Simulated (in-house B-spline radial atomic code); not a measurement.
## Pu II (Pu+): [Rn] (5f5/2)4 (5f7/2)2 7s1 (an excited or competing configuration)

Level of theory: Dirac-Hartree-Fock, average of the jj configuration, Fermi nucleus of rms radius 5.8948 fm; calculated with an all-electron radial atomic-structure program (B-spline basis).

Z_r = [3n² - l(l+1)]/(2<r>); Z_e = n√(-2ε); the last column is Slater's effective charge. Values are occupation-weighted means over j. An effective charge above Z reflects the relativistic contraction of the inner shells.

| shell | electrons | ε (eV) | <r> (bohr) | Z_r | Z_e | Slater |
| --- | --- | --- | --- | --- | --- | --- |
| 1s | 2 | -122690 | 0.01323 | 113.41 | 94.96 | 93.70 |
| 2s | 2 | -23299 | 0.05468 | 109.74 | 82.76 | 89.85 |
| 2p | 6 | -19615 | 0.05117 | 97.71 | 75.94 | 89.85 |
| 3s | 2 | -6011.9 | 0.1424 | 94.83 | 63.06 | 82.75 |
| 3p | 6 | -4964.2 | 0.1462 | 85.51 | 57.30 | 82.75 |
| 3d | 10 | -3912.7 | 0.1348 | 77.91 | 50.87 | 72.85 |
| 4s | 2 | -1600.4 | 0.3089 | 77.69 | 43.38 | 66.25 |
| 4p | 6 | -1248.2 | 0.3308 | 69.53 | 38.31 | 66.25 |
| 4d | 10 | -851.64 | 0.3452 | 60.83 | 31.65 | 54.85 |
| 4f | 14 | -457.7 | 0.3403 | 52.89 | 23.20 | 43.45 |
| 5s | 2 | -376.27 | 0.6444 | 58.20 | 26.29 | 36.35 |
| 5p | 6 | -262.15 | 0.7196 | 50.72 | 21.95 | 36.35 |
| 5d | 10 | -127.35 | 0.8488 | 40.65 | 15.30 | 22.85 |
| 6s | 2 | -65.079 | 1.446 | 37.34 | 13.12 | 11.15 |
| 6p | 6 | -35.111 | 1.771 | 29.92 | 9.64 | 11.15 |
| 5f | 6 | -13.732 | 1.367 | 23.04 | 5.02 | 14.25 |
| 7s | 1 | -10.73 | 4.009 | 18.33 | 6.22 | 3.20 |

The least bound orbital is 7s1/2 at -10.73 eV, and it is also the most diffuse (<r> = 4.009 bohr).

For the 1s electron the small component carries 13.4 % of the norm, the zero-frequency Breit interaction raises the level by 551 eV, self-energy by 382.3 eV, and vacuum polarisation lowers it by 98.31 eV.

Run time: the run behind this took 1.4 s of wall time on one thread (processor not recorded).
